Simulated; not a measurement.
Q: The francium ion Fr84+, configuration [He] 2s1. Calculated with a radial shooting solver on a logarithmic mesh with Libxc functionals: Dirac Kohn-Sham, PBE, spin-unpolarised, spherical densities, finite nucleus; Fermi nuclear charge, rms radius 5.6951 fm. Some entries of the table are withheld. Estimate them.

| orbital | occ. | eigenvalue (hartree) | <r^2> (bohr^2) | r(max) (bohr) |
|---|---|---|---|---|
| 1s1/2 | 2 | -4155.276 | 0.0003028 | 0.008934 |
| 2s1/2 | 1 | -1049.429 | 0.004168 | 0.05136 |
| 2p1/2 | 0 | -1041.099 | 0.002837 | 0.03673 |
| 2p3/2 | 0 | -921.0408 | 0.003838 | 0.04455 |
| 3s1/2 | 0 | -448.3730 | 0.02227 | 0.1344 |
| 3d3/2 | 0 | (1) | (2) | 0.1002 |
| 3d5/2 | 0 | (3) | (4) | 0.1039 |

A: 
(1) 3d3/2 eigenvalue (hartree): -409.0556
(2) 3d3/2 <r^2> (bohr^2): 0.01592
(3) 3d5/2 eigenvalue (hartree): -399.9243
(4) 3d5/2 <r^2> (bohr^2): 0.01695

Run time: the run behind this took 0.05 s of wall time on one thread (processor not recorded).
